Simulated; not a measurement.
CH$_{7}$FN$_{2}$Si, SMILES `CN[SiH](N)F`. Total charge 0; spin multiplicity 1.

Z-matrix (Å, degrees):
```
C
N 1 1.447
H 1 1.096 2 112.9
H 1 1.094 2 111.4 3 -121.9
H 1 1.092 2 109.5 3 119.6
Si 2 1.692 1 125.9 3 -101.1
H 2 1.008 1 114.3 3 62.8
F 6 1.605 2 116.4 1 85.7
N 6 1.700 2 108.0 1 -158.6
H 6 1.483 2 106.1 1 -29.7
H 9 1.005 6 121.5 2 54.4
H 9 1.006 6 120.7 2 -153.8
```

What are the harmonic wavenumbers in cm⁻¹ at PBE0-D4/def2-TZVP (finite differences of forces, unscaled)? (An estimate is asked.)

The program gave: 95, 150, 196, 238, 297, 337, 354, 414, 498, 771, 782, 816, 870, 919, 947, 1103, 1149, 1167, 1415, 1460, 1487, 1520, 1577, 2223, 3020, 3074, 3115, 3623, 3624, 3721.

Is this a minimum?

Yes, all 30 modes are real.

Give the ideal-gas thermochemistry at 298.15 K and 1 bar (rigid rotor, harmonic oscillator; point group C1, symmetry number 1).

Zero-point energy 245.0 kJ/mol; H(298) − E = 267.1 kJ/mol; entropy 347.3 J/(mol·K), of which translation 165.5, rotation 111.2, vibration 70.6; G(298) − E = 163.5 kJ/mol. Modes under 100 cm⁻¹ are hindered rotations or soft bends, so the harmonic entropy is rough.

And at 400, 500, 600, 800 and 1000 K?


| T (K) | H − E (kJ/mol) | S (J/mol/K) | G − E (kJ/mol) |
| --- | --- | --- | --- |
| 400 | 280.0 | 384.5 | 126.2 |
| 500 | 294.8 | 417.4 | 86.1 |
| 600 | 311.3 | 447.5 | 42.8 |
| 800 | 348.3 | 500.5 | -52.1 |
| 1000 | 389.2 | 546.1 | -156.9 |

Rotational constants (cm⁻¹)?

0.2172, 0.08938, 0.06968.

Wall-clock times of runs on this molecule (12 atoms): PBE0-D4/def2-TZVP relaxation, 15 s; PBE0-D4/def2-TZVP vibrational analysis, 85 s. They ran on 4 threads of Intel Xeon 6975P-C. The hosts were shared, and the program was a development build.
